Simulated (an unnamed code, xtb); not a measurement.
PBE against CCSD(T) for [InHF]+, multiplicity 1. Each level is taken at its own relaxed geometries (xtb for GFN1-xTB; the unnamed code for the rest; where no basis is named, def2-TZVP with def2 ECPs; correlated levels with the program's default frozen cores; DFT functionals carry a dispersion term only where D3 is named).

The structure compared is the lowest at CCSD(T) among those that both levels reach and that pass the checks made (modes over 15 cm⁻¹, clear bonding, no singlet with degenerate open orbitals and, where defined, T1 under 0.022 for singlets or 0.03 for open shells and <S²> within 0.1 of the pure value). Its geometry at CCSD(T):

```xyz
3

In     0.0695     0.0000    -0.0017
H      1.7164     0.0000    -0.0426
F     -1.7859     0.0000     0.0443
```
Charge +1, spin multiplicity 1.

```tsv
quantity	GFN1-xTB	HF	PBE	MP2	CCSD(T)
mean F–In bond (Å)	1.843	1.841	?	1.852	1.856
mean In–H bond (Å)	1.619	1.649	?	1.633	1.647
highest mode (cm⁻¹)	2110	2114	?	2119	2043
harmonic zero-point energy (kcal/mol)	4.35	5.41	?	5.41	5.23
```

Question: Estimate the withheld PBE values from the levels shown.

Answer: 
- mean F–In bond (Å), PBE: 1.873
- mean In–H bond (Å), PBE: 1.655
- highest mode (cm⁻¹), PBE: 1959
- harmonic zero-point energy (kcal/mol), PBE: 5.05

PBE − CCSD(T): mean F–In bond (Å) +0.017; mean In–H bond (Å) +0.007; highest mode (cm⁻¹) -84; harmonic zero-point energy (kcal/mol) -0.17.

The ab initio and DFT runs are restricted. Only some starts were tried; other isomers or loose complexes may lie lower. Modes are matched by rank, not by symmetry. 

CCSD(T) is a level with limits of its own, so these are differences from it and not errors. Differences are taken before rounding.
CCSD(T): Frozen orbitals beyond the core potentials: 5.
Bonds are judged by distance (1.2 times the sum of covalent radii, 1.32 for bridging hydrogen, 1.5 where pieces are held stiffly; atoms across a flat four-ring of two O, N, S or halogen bridges, and doubly bridged s-block atoms, are not joined).
